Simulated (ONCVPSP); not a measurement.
Logarithmic derivatives: Ra, ONCV

```
Element                 : radium
Generator               : ONCVPSP 4.0.1
Type                    : optimised norm-conserving Vanderbilt (ONCV)
Functional              : PBE
Relativity              : scalar-relativistic
Frozen core             : [Rn]
Valence charge          : 2
Reference configuration : 6d1 7s1
Partial waves           : 7s: rc 3.75 bohr, ncon 5, nbas 10, qcut 1.7 1/bohr, 2 projectors, debl 1.8 Ha; p scattering state at 0.42 Ha: rc 3.95 bohr, ncon 4, nbas 9, qcut 1.8 1/bohr, 2 projectors, debl 0.6 Ha; 6d: rc 3.75 bohr, ncon 4, nbas 7, qcut 2.9 1/bohr, 1 projector
Local potential         : polynomial inside 2.85 bohr (lpopt 5, dvloc0 0 Ha)
Core correction         : polynomial model core, fcfact 0.15
```

The phase is arctan(r·R′/R) of the radial function R(r), unwrapped; energies in Ha, scanned from -2 to 5 Ha. A pole is an energy at which the radial function vanishes at the test radius. The pseudo phase is shifted by a multiple of π to meet the all-electron one at the reference energy, and phase errors are pseudo minus all-electron; the curves can meet again beyond the range given. Levels narrower than the energy grid can be missing from the lists of poles.

For each channel, where are the poles, and over which energies does the pseudopotential scatter like the atom?

```
channel  radius (bohr)  reference energy (Ha)  poles, all-electron           poles, pseudo  unbroken range about the reference energy with phases within 0.05 rad  phase error 1 Ha above the reference energy (rad)
      s           3.82                  -0.11    -1.26, 0.60, 2.99  0.33, 0.65, 2.63, 3.97                                                            -1.2 to 0.3                                             -3.134
      p           4.00                   0.42    -0.56, 0.96, 3.25        0.96, 2.56, 4.96                                                             0.2 to 1.8                                             +0.004
      d           3.82                  -0.04     0.27, 2.04, 4.78        0.26, 1.82, 3.87                                                              below 0.7                                             -0.341
```

Note: no bound ghost flagged; GHOST(+) flagged for s at 10.7 eV, p at 20.6 eV.

Phases in the d channel:

```json
{"E (Ha)": "-1.98", "all-electron": "1.416", "pseudo": "1.416"}
{"E (Ha)": "-1.80", "all-electron": "1.407", "pseudo": "1.407"}
{"E (Ha)": "-1.62", "all-electron": "1.395", "pseudo": "1.395"}
{"E (Ha)": "-1.44", "all-electron": "1.382", "pseudo": "1.382"}
{"E (Ha)": "-1.26", "all-electron": "1.365", "pseudo": "1.365"}
{"E (Ha)": "-1.08", "all-electron": "1.342", "pseudo": "1.342"}
{"E (Ha)": "-0.90", "all-electron": "1.311", "pseudo": "1.311"}
{"E (Ha)": "-0.72", "all-electron": "1.264", "pseudo": "1.264"}
{"E (Ha)": "-0.54", "all-electron": "1.181", "pseudo": "1.181"}
{"E (Ha)": "-0.36", "all-electron": "0.992", "pseudo": "0.991"}
{"E (Ha)": "-0.18", "all-electron": "0.235", "pseudo": "0.234"}
{"E (Ha)": "0.00", "all-electron": "-1.135", "pseudo": "-1.135"}
{"E (Ha)": "0.18", "all-electron": "-1.489", "pseudo": "-1.491"}
{"E (Ha)": "0.36", "all-electron": "-1.643", "pseudo": "-1.647"}
{"E (Ha)": "0.54", "all-electron": "-1.780", "pseudo": "-1.793"}
{"E (Ha)": "0.72", "all-electron": "-2.021", "pseudo": "-2.084"}
{"E (Ha)": "0.90", "all-electron": "-2.909", "pseudo": "-3.296"}
{"E (Ha)": "1.08", "all-electron": "-4.136", "pseudo": "-4.277"}
{"E (Ha)": "1.26", "all-electron": "-4.442", "pseudo": "-4.504"}
{"E (Ha)": "1.44", "all-electron": "-4.558", "pseudo": "-4.601"}
{"E (Ha)": "1.62", "all-electron": "-4.622", "pseudo": "-4.661"}
{"E (Ha)": "1.80", "all-electron": "-4.666", "pseudo": "-4.707"}
{"E (Ha)": "1.98", "all-electron": "-4.701", "pseudo": "-4.750"}
{"E (Ha)": "2.16", "all-electron": "-4.733", "pseudo": "-4.801"}
{"E (Ha)": "2.34", "all-electron": "-4.765", "pseudo": "-4.883"}
{"E (Ha)": "2.52", "all-electron": "-4.803", "pseudo": "-5.090"}
{"E (Ha)": "2.70", "all-electron": "-4.857", "pseudo": "-6.426"}
{"E (Ha)": "2.88", "all-electron": "-4.955", "pseudo": "-7.505"}
{"E (Ha)": "3.06", "all-electron": "-5.224", "pseudo": "-7.681"}
{"E (Ha)": "3.24", "all-electron": "-6.555", "pseudo": "-7.751"}
{"E (Ha)": "3.42", "all-electron": "-7.451", "pseudo": "-7.791"}
{"E (Ha)": "3.60", "all-electron": "-7.639", "pseudo": "-7.820"}
{"E (Ha)": "3.78", "all-electron": "-7.716", "pseudo": "-7.843"}
{"E (Ha)": "3.96", "all-electron": "-7.760", "pseudo": "-7.864"}
{"E (Ha)": "4.14", "all-electron": "-7.789", "pseudo": "-7.886"}
{"E (Ha)": "4.32", "all-electron": "-7.811", "pseudo": "-7.911"}
{"E (Ha)": "4.50", "all-electron": "-7.829", "pseudo": "-7.943"}
{"E (Ha)": "4.68", "all-electron": "-7.845", "pseudo": "-7.992"}
{"E (Ha)": "4.86", "all-electron": "-7.860", "pseudo": "-8.087"}
```

Cost: the ONCVPSP run behind this needed 6.7 s (wall time) on one thread (processor not recorded).
